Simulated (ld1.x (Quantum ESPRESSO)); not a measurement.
**PBEsol RRKJ dataset for Ca (Z = 20), scalar-relativistic all-electron reference.**

* Element: Ca (Z = 20)
* Generator: ld1.x (Quantum ESPRESSO) 7.5
* Type: norm-conserving RRKJ (Kleinman–Bylander form)
* Functional: PBEsol
* Relativity: scalar-relativistic
* Frozen core: [Ne] 3s2
* Valence charge: 8
* Reference configuration: 3p6 3d0 4s1 4p1
* Partial waves: 3p (bound): rc 1.30 bohr; 3d (bound, empty): rc 2.15 bohr; 4s (bound): rc 3.20 bohr
* Local potential: the s channel
* Core correction: none

Occupied shells without a wave of their own: 4p. They enter only through the test configuration that unscreens the potential.

All-electron outer shells of the reference configuration (PBEsol, scalar-relativistic, ld1.x):

```tsv
shell	level (eV)	outermost node (bohr)	outermost maximum (bohr)
2p	-335.87	–	0.25
3s	-48.33	0.45	0.99
3p	-29.30	0.42	1.04
4s	-4.41	1.42	3.33
3d	-3.04	–	1.26
4p	-1.93	1.62	4.34
```

(1) Estimate the cutoffs (Ry, on a coarse ladder) from which the occupation-weighted sum of valence levels, in a spherical-Bessel basis at the reference potential, stays within 10 and 1 mRy of its value at 400 Ry.

(2) What does a ghost test show?

(3) Which valence shell sets the plane-wave cutoff?

(4) Tests: 3p6 3d0 4s2 4p0; 3p6 3d0 4s1 4p0; 3p6 3d0 4s0 4p0; 3p6 3d0 4s1.5 4p0; 3p6 3d0 4s0 4p1; 3p6 3d1 4s1 4p0; 3p5 3d0 4s2 4p0. Which has the largest error in its energy relative to the reference configuration, and how large is it?

Answers

(1) 80 Ry and 90 Ry.

(2) No extra level below or beside the all-electron valence levels (p, d, s, f tested).

(3) 3p: its level needs 80 Ry to come within 1 mRy, against 18 Ry for 4p.

(4) 3p6 3d0 4s0 4p0, with +991 meV (all-electron minus pseudo) on +15.56 eV.

Cost: the run behind this took 3.2 s (wall time) on one thread (processor not recorded).
